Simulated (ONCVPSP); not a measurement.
# Building the ONCV potential for dysprosium (PBE, scalar-relativistic).

```json
{"Element": "dysprosium (Dy)", "Generator": "ONCVPSP 4.0.1", "Type": "optimised norm-conserving Vanderbilt (ONCV)", "Functional": "PBE", "Relativity": "scalar-relativistic", "Frozen core": "[Kr]", "Valence charge": "30", "Reference configuration": "4d10 4f10 5s2 5p6 6s1.75 6p0.25", "Partial waves": "5s+6s: rc 2.40 bohr, ncon 4, nbas 7, qcut 6.3 1/bohr, 2 projectors; 5p+6p: rc 2.50 bohr, ncon 3, nbas 8, qcut 7 1/bohr, 3 projectors, debl 3.6 Ha; 4d: rc 1.00 bohr, ncon 5, nbas 9, qcut 18.9 1/bohr, 3 projectors, debl 1.8 Ha; 4f: rc 1.40 bohr, ncon 5, nbas 10, qcut 10.8 1/bohr, 2 projectors, debl 2.6 Ha", "Local potential": "polynomial inside 1.00 bohr (lpopt 5, dvloc0 -1 Ha)", "Core correction": "polynomial model core, fcfact 0.25"}
```

All-electron outer shells of the reference configuration (PBE, scalar-relativistic, ld1.x):

```
shell  level (eV)  outermost node (bohr)  outermost maximum (bohr)
   4p     -291.97                   0.28                      0.51
   4d     -153.38                   0.26                      0.53
   5s      -49.30                   0.63                      1.16
   5p      -25.73                   0.67                      1.33
   6s       -3.96                   1.57                      3.44
   4f       -3.48                      –                      0.54
   6p       -1.33                   1.92                      4.76
```

(1) Does this generation succeed?

Results:

(1) No. ONCVPSP 4.0.1 stopped with "sratom123: lschfb convergence ERROR n,l,iter= 4 3 4": the all-electron bound-state solver failed for one shell.

Timing: the ONCVPSP run behind this lasted 0.08 s of wall time on one thread (processor not recorded).
